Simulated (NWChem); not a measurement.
```
              SMILES  formula       geometry optimised at
-  -----------------  -------  --------------------------
A         C[SiH](N)O  CH7NOSi  B3LYP/6-31G* (spherical d)
B     [Si](F)(O)(O)O  SiH3O3F               PBE0/def2-SVP
C     [OH][MoH4][OH]   MoH6O2               PBE0/def2-SVP
D  [AlH]([PH2])[PH2]   AlP2H5               PBE0/def2-SVP
```

### Question
Rank by dipole moment, lowest first, as NWChem gives it at M06-L/def2-SVP; def2 core potentials past Kr. Flexible species stand in one conformer each, which need not be the lowest.

### Answer
B (0.45 D), C (1.03 D), D (1.77 D), A (2.28 D)
